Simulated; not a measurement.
Species: Zn V. Configuration: [Ne] 3s2 3p5 3d8 4f1 (not the ground configuration). Method: scalar-relativistic Kohn-Sham, Wu-Cohen GGA, spin-unpolarised, spherical densities, point nucleus; computed with a radial shooting solver on a logarithmic mesh with Libxc functionals.

Normalised radial functions P(r) = r R(r), r in bohr:

r,3s,3d
0.002541,0.1001,0.0000
0.002935,0.1138,0.0000
0.003362,0.1283,0.0000
0.003883,0.1452,0.0000
0.004449,0.1629,0.0000
0.005138,0.1834,0.0000
0.005886,0.2045,0.0001
0.006798,0.2286,0.0001
0.007788,0.2528,0.0002
0.008995,0.2797,0.0002
0.01031,0.3058,0.0004
0.01181,0.3320,0.0005
0.01363,0.3590,0.0008
0.01562,0.3825,0.0012
0.01804,0.4038,0.0018
0.02067,0.4185,0.0026
0.02387,0.4260,0.0039
0.02735,0.4229,0.0056
0.03158,0.4057,0.0083
0.03618,0.3732,0.0119
0.04179,0.3186,0.0174
0.04788,0.2458,0.0247
0.05529,0.1447,0.0354
0.06335,0.0273,0.0495
0.07258,-0.1084,0.0685
0.08382,-0.2654,0.0956
0.09603,-0.4162,0.1294
0.1109,-0.5633,0.1758
0.1271,-0.6727,0.2315
0.1467,-0.7362,0.3044
0.1681,-0.7279,0.3873
0.1942,-0.6310,0.4895
0.2224,-0.4500,0.5978
0.2569,-0.1703,0.7204
0.2943,0.1562,0.8378
0.3372,0.5099,0.9486
0.3894,0.8670,1.0491
0.4461,1.1418,1.1180
0.5152,1.3249,1.1540
0.5903,1.3750,1.1473
0.6817,1.3006,1.0959
0.781,1.1342,1.0093
0.902,0.8983,0.8855
1.033,0.6612,0.7483
1.193,0.4334,0.5938
1.367,0.2628,0.4506
1.579,0.1374,0.3141
1.809,0.0657,0.2075
2.073,0.0273,0.1260
2.394,0.0091,0.0673
2.743,0.0027,0.0334
3.167,0.0006,0.0139
3.629,0.0001,0.0052
4.191,0.0000,0.0015
4.801,0.0000,0.0004
5.545,0.0000,0.0001
6.353,0.0000,0.0000
7.337,0.0000,0.0000
8.405,0.0000,0.0000
9.707,0.0000,0.0000
11.12,0.0000,0.0000

3s: eigenvalue -212.41 eV, 2 radial nodes at r = 0.0652, 0.276 bohr, <r> = 0.666 bohr, 90 % of the charge inside 0.991 bohr. 3d: eigenvalue -90.160 eV, 0 radial nodes, <r> = 0.734 bohr, 90 % of the charge inside 1.21 bohr.

The run behind this took 0.11 s (wall time) on one thread (processor not recorded).
